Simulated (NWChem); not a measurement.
System: C2H3FO2Si; SMILES O=C1O[SiH2][C@H]1F

NWChem input:

```
start job
memory heap 200 mb stack 900 mb global 1100 mb
geometry units angstroms noautoz
  O     -1.093346     1.819540    -0.162750
  C     -0.647514     0.742405     0.054023
  O     -1.325959    -0.443176    -0.019276
  Si     0.092662    -1.432335    -0.035352
  C      0.773789     0.284409     0.434116
  F      1.785842     0.925695    -0.193482
  H      0.412288    -1.948729    -1.389036
  H      0.037490    -2.505154     0.988893
  H      0.882572     0.385268     1.531033
end
basis spherical
  * library def2-tzvp
end
dft
  xc b3lyp
  iterations 150
  semidirect filesize 400000000
  mulliken
end
task dft energy
```

Parts of the log:

```
             Northwest Computational Chemistry Package (NWChem) 7.3.0
             --------------------------------------------------------

 C1  symmetry detected

                             Geometry "geometry" -> ""
                             -------------------------

 Output coordinates in angstroms (scale by  1.889725989 to convert to a.u.)

  No.       Tag          Charge          X              Y              Z
 ---- ---------------- ---------- -------------- -------------- --------------
    1 O                    8.0000    -1.19835558     1.73161621    -0.11017502
    2 C                    6.0000    -0.68900403     0.67662252     0.07292560
    3 O                    8.0000    -1.29899915    -0.54377017    -0.02612134
    4 Si                  14.0000     0.17383253    -1.44861653    -0.08268443
    5 C                    6.0000     0.76039846     0.29147319     0.42679798
    6 F                    9.0000     1.72690302     1.00658675    -0.19276623
    7 H                    1.0000     0.50752344    -1.90947995    -1.45291770
    8 H                    1.0000     0.19176801    -2.54971758     0.91246238
    9 H                    1.0000     0.87539720     0.36920568     1.52496287

 Effective nuclear repulsion energy (a.u.)     297.0060695425

                                 NWChem DFT Module
                                 -----------------

 Summary of "ao basis" -> "ao basis" (spherical)
 ------------------------------------------------------------------------------
       Tag                 Description            Shells   Functions and Types
 ---------------- ------------------------------  ------  ---------------------
 O                         def2-tzvp                11       31   5s3p2d1f
 C                         def2-tzvp                11       31   5s3p2d1f
 Si                        def2-tzvp                13       37   5s5p2d1f
 F                         def2-tzvp                11       31   5s3p2d1f
 H                         def2-tzvp                 4        6   3s1p

            General Information
            -------------------
          SCF calculation type: DFT
          Wavefunction type:  closed shell.
          No. of atoms     :     9
          No. of electrons :    54
           Alpha electrons :    27
            Beta electrons :    27
          Charge           :     0
          Spin multiplicity:     1
          Use of symmetry is: off; symmetry adaption is: off
          Maximum number of iterations: 150
          AO basis - number of functions:   210
                     number of shells:    80
          Convergence on energy requested:  1.00D-06
          Convergence on density requested:  1.00D-05
          Convergence on gradient requested:  5.00D-04

              XC Information
              --------------
                         B3LYP Method XC Potential
                     Hartree-Fock (Exact) Exchange  0.200
                        Slater Exchange Functional  0.800 local
                    Becke 1988 Exchange Functional  0.720 non-local
              Lee-Yang-Parr Correlation Functional  0.810
                  VWN I RPA Correlation Functional  0.190 local

             Grid Information
             ----------------
          Grid used for XC integration:  medium
          Radial quadrature: Mura-Knowles
          Angular quadrature: Lebedev.
          Tag              B.-S. Rad. Rad. Pts. Rad. Cut. Ang. Pts.
          ---              ---------- --------- --------- ---------
          O                   0.60       49          12.0       434
          C                   0.70       49          10.0       434
          Si                  1.10       88           9.0       590
          F                   0.50       49          11.0       434
          H                   0.35       45          11.0       434
          Grid pruning is: on
          Number of quadrature shells:   468
          Spatial weights used:  Erf1

      Superposition of Atomic Density Guess
      -------------------------------------

 Sum of atomic energies:        -614.66418737

      Non-variational initial energy
      ------------------------------

 Total energy =    -617.192886
 1-e energy   =   -1439.598033
 2-e energy   =     525.399077
 HOMO         =      -0.320358
 LUMO         =      -0.001146

------------------------------------------------------------
EAF file 0: "./job.aoints.0" size=1020264448 bytes
------------------------------------------------------------
               write      read    awrite     aread      wait
               -----      ----    ------     -----      ----
     calls:     1946         0         0         0         0
   data(b): 1.02e+09  0.00e+00  0.00e+00  0.00e+00
   time(s): 0.00e+00  0.00e+00  0.00e+00  0.00e+00  0.00e+00
rate(mb/s): 0.00e+00  0.00e+00
------------------------------------------------------------

     ---------------------------------------------
      Total Density - Mulliken Population Analysis
     ---------------------------------------------

    Atom       Charge   Shell Charges
 -----------   ------   -------------------------------------------------------
    1 O    8     8.74   0.79  1.18  0.61  0.96  0.28  2.02  2.10  0.77  0.00  0.02  0.00
    2 C    6     5.10   0.86  1.12  0.52  0.54  0.09  0.88  0.77  0.12  0.06  0.12  0.02
    3 O    8     8.64   0.79  1.18  0.59  0.97  0.24  1.95  2.16  0.73  0.00  0.02  0.00
    4 Si  14    13.28   2.00  0.59  1.39  0.85  0.45  4.11  1.73  0.49  1.07  0.32  0.12  0.11  0.04
    5 C    6     5.93   0.86  1.12  0.52  0.68  0.10  1.04  1.23  0.26  0.02  0.08  0.01
    6 F    9     9.36   0.77  1.20  0.61  1.00  0.31  2.32  2.31  0.82  0.00  0.01  0.00
    7 H    1     1.04   0.23  0.54  0.27  0.01
    8 H    1     1.04   0.22  0.54  0.27  0.01
    9 H    1     0.86   0.24  0.45  0.15  0.02

[...]
```

Level: B3LYP/def2-TZVP. Geometry: optimised at PBE0/def2-SVP.
